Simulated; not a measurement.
Molecular dynamics of H₅SN

Input:

```yaml
accuracy: low
crystal:
  lattice:
    - [7.281708, 0.0, 0.0]
    - [0.0, 7.281708, 0.0]
    - [0.0, 0.0, 7.281708]
  atoms:
    - { symbol: S, position: [0.22754362, 0.47988175, 0.80581018] }
    - { symbol: H, position: [0.33864157, 0.63979108, 0.82103096] }
    - { symbol: H, position: [0.10845605, 0.53791264, 0.93854159] }
    - { symbol: S, position: [0.63306791, 0.27480819, 0.64655477] }
    - { symbol: H, position: [0.80199544, 0.19716488, 0.61265614] }
    - { symbol: H, position: [0.5446487, 0.14958127, 0.52097166] }
    - { symbol: S, position: [0.87724626, 0.97350438, 0.12098943] }
    - { symbol: H, position: [0.78774957, 1.10746133, 0.02519444] }
    - { symbol: H, position: [0.87980336, 0.86306889, -0.03054418] }
    - { symbol: "N", position: [0.49468513, 0.8223672, 0.84764261] }
    - { symbol: H, position: [0.51073162, 0.82154579, 0.98741133] }
    - { symbol: H, position: [0.62119081, 0.78638861, 0.79226305] }
    - { symbol: H, position: [0.47368998, 0.95738663, 0.81211487] }
    - { symbol: "N", position: [0.4502179, 0.98653342, 0.3837515] }
    - { symbol: H, position: [0.3548292, 1.0372675, 0.29342014] }
    - { symbol: H, position: [0.55857191, 0.93281285, 0.30972706] }
    - { symbol: H, position: [0.39034322, 0.88200973, 0.45756218] }
    - { symbol: "N", position: [0.85089515, 0.71213765, 0.64627507] }
    - { symbol: H, position: [0.86903485, 0.79957232, 0.53732772] }
    - { symbol: H, position: [0.97995957, 0.66127481, 0.67693643] }
    - { symbol: H, position: [0.78153199, 0.60027927, 0.59444084] }
basis:
  ecutwfc: 420.0
kpoints:
  mp_grid: { grid: [1, 1, 1] }
hamiltonian:
  xc: pbesol
scf:
  occupations: { method: fermi_dirac, width: 0.05 }
  lower_state_search: "off"
md:
  timestep: 0.5
  n_steps: 300
  ensemble: nvt_langevin
  temperature: 700.0
  initial_velocities: maxwell_boltzmann
  seed: 480238
  friction: 0.02
  masses: [{ species: H, mass: 2.014 }]
```

Run as:

```bash
$ dft run input.yaml --threads 1 --pin off --max-ram 3072MiB --backend cpu --events-out ev --progress --plain --runs-dir out
```

It starts from a partly relaxed structure (largest force component 0.41 eV/Å).

Output, in part (step lines):

```
md step     0: t =     0.00 fs  T =   666.7 K  F+E_penalty+E_count = -4029.97401050 eV  E_kin = 1.809640 eV  (8 SCF iters)
md step     1: t =     0.50 fs  T =   646.8 K  F+E_penalty+E_count = -4029.96192248 eV  E_kin = 1.755634 eV  (7 SCF iters)
md step     2: t =     1.00 fs  T =   675.9 K  F+E_penalty+E_count = -4029.91885678 eV  E_kin = 1.834747 eV  (7 SCF iters)
md step     3: t =     1.50 fs  T =   628.4 K  F+E_penalty+E_count = -4029.84883387 eV  E_kin = 1.705797 eV  (7 SCF iters)
md step     4: t =     2.00 fs  T =   620.8 K  F+E_penalty+E_count = -4029.76017006 eV  E_kin = 1.685264 eV  (7 SCF iters)
md step     5: t =     2.50 fs  T =   606.7 K  F+E_penalty+E_count = -4029.65925205 eV  E_kin = 1.646889 eV  (5 SCF iters)
md step     6: t =     3.00 fs  T =   558.9 K  F+E_penalty+E_count = -4029.55944081 eV  E_kin = 1.517006 eV  (5 SCF iters)
md step     7: t =     3.50 fs  T =   489.5 K  F+E_penalty+E_count = -4029.48149300 eV  E_kin = 1.328780 eV  (5 SCF iters)
[... lines left out ...]
md step   299: t =   149.50 fs  T =   668.1 K  F+E_penalty+E_count = -4027.74453296 eV  E_kin = 1.813429 eV  (5 SCF iters)
md step   300: t =   150.00 fs  T =   633.1 K  F+E_penalty+E_count = -4027.75284730 eV  E_kin = 1.718526 eV  (7 SCF iters)
```

The steps, from the saved trajectory:

```
time (fs)  T (K)  potential energy less start (eV)
      0.0    667                             0.000
      5.0    495                             0.527
     10.0    398                             0.731
     15.0    465                             0.570
     20.0    417                             0.664
     25.0    345                             0.979
     30.0    435                             0.855
     35.0    435                             0.771
     40.0    365                             1.023
     45.0    360                             1.247
     50.0    633                             0.952
     55.0    620                             1.095
     60.0    650                             0.949
     65.0    549                             1.189
     70.0    525                             1.159
     75.0    686                             1.259
     80.0    739                             1.179
     85.0    610                             1.531
     90.0    590                             1.573
     95.0    896                             1.188
    100.0    655                             1.642
    105.0    456                             2.018
    110.0    469                             1.895
    115.0    726                             1.522
    120.0    781                             1.682
    125.0    716                             1.921
    130.0    606                             2.078
    135.0    840                             1.671
    140.0    828                             1.703
    145.0    644                             2.060
    150.0    633                             2.221
```

All steps were run. A run of 0.15 ps of so small a system gives no equilibrium averages. Limits of this set-up: coarse k mesh, low accuracy level.

Mean squared displacements from the first frame to the last, about the centre of mass: S 0.34 Å², H 1.03 Å², N 0.39 Å².

Last frame:

```xyz
21
Lattice="7.2817 0.0000 0.0000 0.0000 7.2817 0.0000 0.0000 0.0000 7.2817" Properties=species:S:1:pos:R:3
S 2.078 3.666 6.135
H 2.095 4.805 5.368
H 1.439 4.487 7.033
S 4.541 1.698 4.746
H 5.791 1.582 5.242
H 3.914 0.632 3.869
S 6.389 7.205 0.144
H 6.007 7.949 -0.858
H 6.124 6.015 -0.690
N 3.098 6.519 6.333
H 2.139 6.677 6.554
H 3.788 6.653 7.157
H 3.425 7.344 5.813
N 2.858 6.776 2.860
H 2.207 7.540 2.830
H 3.401 6.785 2.023
H 2.577 5.838 3.142
N 5.991 5.064 5.349
H 6.229 5.289 4.409
H 6.284 4.105 5.683
H 4.990 5.208 5.144
```

Time of the run: 8.1 min on 1 thread of Intel(R) Xeon(R) Platinum 8175M CPU @ 2.50GHz (Skylake/Cascade Lake), with other jobs on the host, peak memory 0.46 GiB.
